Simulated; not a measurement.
Values are calculated unless marked as measured or tabulated.
All-electron atom: the germanium ion Ge28+ in [He] 2p2 (not the ground configuration). Level of theory: Dirac Kohn-Sham, PBEsol, spin-unpolarised, spherical densities, finite nucleus; open shells are shared between the two j in proportion to 2j + 1; Fermi nuclear charge, rms radius 4.0742 fm (a radial shooting solver on a logarithmic mesh with Libxc functionals).

Radial electron density D(r) = 4 pi r^2 rho(r):

| r (bohr) | D(r) (e/bohr) |
|---|---|
| 0.00303 | 2.228 |
| 0.003672 | 3.107 |
| 0.004413 | 4.238 |
| 0.005348 | 5.800 |
| 0.006428 | 7.742 |
| 0.007788 | 10.31 |
| 0.009362 | 13.34 |
| 0.01134 | 17.09 |
| 0.01374 | 21.33 |
| 0.01652 | 25.59 |
| 0.02002 | 29.84 |
| 0.02406 | 33.15 |
| 0.02916 | 35.14 |
| 0.03505 | 35.11 |
| 0.04246 | 32.83 |
| 0.05104 | 28.84 |
| 0.06185 | 23.74 |
| 0.07434 | 19.18 |
| 0.09007 | 15.76 |
| 0.1083 | 13.91 |
| 0.1312 | 12.70 |
| 0.1577 | 11.18 |
| 0.1911 | 8.642 |
| 0.2297 | 5.645 |
| 0.2783 | 2.849 |
| 0.3345 | 1.119 |
| 0.4053 | 0.2962 |
| 0.4872 | 0.05501 |
| 0.5903 | 0.005663 |

D(r) has 1 maximum, at r = 0.0318 bohr.

The run behind this took 0.06 s of wall time on one thread (processor not recorded).
